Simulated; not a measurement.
Consider the redistribution: `O=C=N[SiH](F)Cl` + `C[SiH](Cl)S[SiH2]Cl` → `C[Si@@H](Cl)S[Si@@H](F)Cl` + `O=C=N[SiH2]Cl`.

Isolated molecules relaxed with PBE0-D4/def2-TZVP; ΔE leaves out vibrations. CBS: MP2 limit from def2 TZ/QZ plus the TZ coupled-cluster correction, frozen cores. This one scheme is used for every species. Functionals use def2-TZVPP. B3LYP here is the variant with VWN-RPA as its local correlation; programs differ in this. One conformer a species, not always the lowest.

```csv
level,ΔE (kJ/mol),difference from CCSD(T)/CBS
PBE-D4,5.4,-1.9
B2PLYP,6.2,-1.1
r2SCAN,6.3,-1.0
PBE0,6.5,-0.8
B3LYP,5.6,-1.7
MP2/def2-TZVPP,7.5,0.2
CCSD(T)/def2-TZVPP,7.5,0.2
HF/def2-QZVPP,8.3,1.0
MP2/def2-QZVPP,7.5,0.2
HF/CBS(def2),8.4,1.1
CCSD(T)/CBS,7.3,0
```

Largest T1 diagnostic among the species: 0.014.

CCSD(T)/CBS has its own doubt, a few kJ/mol and more with outer-core shells, so smaller differences from it don't rank the levels.

Wall-clock times of runs on species here: PBE0-D4/def2-TZVP vibrational analysis (2 runs), 1.9 to 3 min each. They ran on 2 to 4 threads (processor not recorded). Development build of the program.
